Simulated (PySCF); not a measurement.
Two probes of the same atoms: core binding energy and nuclear shielding

Compound: C5H6O2S2.
Numbering: `[CH3:1][S:2](=[O:3])(=[O:4])[c:5]1[cH:6][cH:7][s:8][cH:9]1`

Binding energies: delta-SCF UKS SCAN, pcX-2 on the ionised atom, pcseg-1 elsewhere, spin-free X2C in PySCF 2.14.0. Shieldings: GIAO HF/pcSseg-1, non-relativistic, same geometry.

```tsv
atom	C 1s (eV)
C1	291.56
C5	291.07
C6	291.00
C7	291.26
C9	291.31
```

What are the absolute isotropic shieldings of these atoms?

| atom | environment | C 1s (eV) | isotropic shielding (ppm) |
| --- | --- | --- | --- |
| C6 | aromatic CH carbon | 291.00 | 57.8 |
| C5 | substituted aromatic carbon | 291.07 | 46.3 |
| C7 | aromatic CH next to a ring sulfur | 291.26 | 52.2 |
| C9 | aromatic CH next to a ring sulfur | 291.31 | 39.8 |
| C1 | S-methyl carbon | 291.56 | 145.7 |

Among the listed atoms, is the one with the highest binding energy also the least shielded?

No. The highest binding energy is at C1 (291.56 eV, shielding 145.7 ppm), the lowest shielding at C9 (39.8 ppm, 291.31 eV).

By binding energy: C6 < C5 < C7 < C9 < C1. By shielding: C9 < C5 < C7 < C6 < C1.

One conformer (not necessarily the lowest) at the PBE0-D3(BJ)/def2-SVP geometry, without solvent, vibrations or thermal averaging.

Shape of the structure used: `[CH3:1][S:2](=[O:3])(=[O:4])[c:5]1[cH:6][cH:7][s:8][cH:9]1`: C1–S2–C5–C6 -86°.

Cost: of two timed runs behind this (inputs of 15 atoms), the shorter needed 16 s of wall time and the longer 2 min, on one thread (processor not recorded). Among them: HF/pcSseg-1 NMR shielding, 16 s.
